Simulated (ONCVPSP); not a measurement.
Cutoff test, Np (Z = 93), ONCV

- Element: neptunium (Np)
- Generator: ONCVPSP 4.0.1
- Type: optimised norm-conserving Vanderbilt (ONCV)
- Functional: LDA (Perdew-Zunger)
- Relativity: scalar-relativistic
- Frozen core: [Xe] 4f14 5d10
- Valence charge: 15
- Reference configuration: 5f4 6s2 6p6 6d1 7s2
- Partial waves: 6s+7s: rc 2.20 bohr, ncon 4, nbas 7, qcut 6.5 1/bohr, 2 projectors; 6p: rc 2.30 bohr, ncon 4, nbas 7, qcut 5.3 1/bohr, 3 projectors, debl 3.7 Ha; 6d: rc 4.00 bohr, ncon 3, nbas 8, qcut 3.7 1/bohr, 2 projectors, debl 0.9 Ha; 5f: rc 1.30 bohr, ncon 4, nbas 7, qcut 9.4 1/bohr, 1 projector
- Local potential: polynomial inside 0.95 bohr (lpopt 5, dvloc0 0 Ha)
- Core correction: Teter function, fcfact 3.5, rcfact 1.55

Task: For each optimised wave give the share of its norm inside rc, the residual kinetic energy above qcut (Ha) and the cutoffs (Ha) for errors of 10, 1, 0.1 and 0.01 mHa per electron.

Result:

```json
{"wave": "6s", "norm inside rc": "0.941", "residual KE": "2.1e-07", "10 mHa": "10.2", "1 mHa": "13.2", "0.1 mHa": "15.7", "0.01 mHa": "17.7"}
{"wave": "7s", "norm inside rc": "0.065", "residual KE": "1.2e-07", "10 mHa": "8.4", "1 mHa": "12.2", "0.1 mHa": "15.3", "0.01 mHa": "17.5"}
{"wave": "6p", "norm inside rc": "0.824", "residual KE": "2.0e-05", "10 mHa": "6.3", "1 mHa": "10.3", "0.1 mHa": "12.7", "0.01 mHa": "19.0"}
{"wave": "p projector 2", "norm inside rc": "0.131", "residual KE": "4.8e-04", "10 mHa": "9.2", "1 mHa": "13.0", "0.1 mHa": "28.6", "0.01 mHa": "38.0"}
{"wave": "p projector 3", "norm inside rc": "0.104", "residual KE": "7.8e-03", "10 mHa": "13.8", "1 mHa": "19.5", "0.1 mHa": "40.2", "0.01 mHa": "45.9"}
{"wave": "6d", "norm inside rc": "0.762", "residual KE": "1.7e-07", "10 mHa": "3.1", "1 mHa": "4.2", "0.1 mHa": "5.0", "0.01 mHa": "5.7"}
{"wave": "d projector 2", "norm inside rc": "0.330", "residual KE": "1.5e-06", "10 mHa": "3.8", "1 mHa": "4.9", "0.1 mHa": "5.7", "0.01 mHa": "6.6"}
{"wave": "5f", "norm inside rc": "0.530", "residual KE": "3.2e-03", "10 mHa": "39.6", "1 mHa": "67.9", "0.1 mHa": "115.9", "0.01 mHa": "151.9"}
```

The occupied waves need 68 Ha and 116 Ha for 1 and 0.1 mHa. Note: ghosts flagged at negative energy: s at -524.3 eV, p at -38.4 eV, d at -129.2 eV; GHOST(+) flagged for s at 138.1 eV. A true bound ghost makes a file unfit for plane-wave use. 1 of 4 tests not solved or not reliable.

Run time: the ONCVPSP run behind this took 4 s (wall time) on one thread (processor not recorded).
